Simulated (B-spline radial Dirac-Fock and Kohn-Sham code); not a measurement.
Model: relaxed Dirac-Fock hole states (ΔSCF) with Breit and QED corrections and a finite nucleus. Program: a radial B-spline solver. Free neutral atoms.

Question: Order these X-ray lines by photon energy, lowest first.
A. Os Lγ1
B. Th Lβ2
C. Rn Lβ7
D. Cu Kβ1
E. Am Lℓ
F. Re Lα2

Answer: F (8585.4 eV), D (8902.9 eV), A (12091.3 eV), E (12369.7 eV), C (14395.3 eV), B (15618.8 eV).

Values without a named source are computed, but for edge energies of neutral atoms, which are taken from tables.
